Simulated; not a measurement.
O$_{2}$Si, charge +1, doublet, at a GFN2-xTB geometry (a state made from the parent by changing its charge; the spin is typed, not shown lowest).

The input:
Input:
```yaml
crystal:
  periodic: [false, false, false]
  atoms:
    - {symbol: O, position_ang: [-1.48961561, 0.17688023, -0.04245102]}
    - {symbol: Si, position_ang: [-0.00491603, -0.05453814, 0.03992787]}
    - {symbol: O, position_ang: [1.49821866, -0.08143848, -0.02742276]}
basis:
  gaussian:
    orbitals: def2-TZVP
hamiltonian:
  xc: b3lyp
total_charge: 1
magnetization: {spin_polarized: true, initial_magnetization: 1}
```

Give the number of basis functions at the level B3LYP/def2-TZVP run with an electronic-structure code.

99

Give the total energy at the level B3LYP/def2-TZVP.

-439.5838 Eh
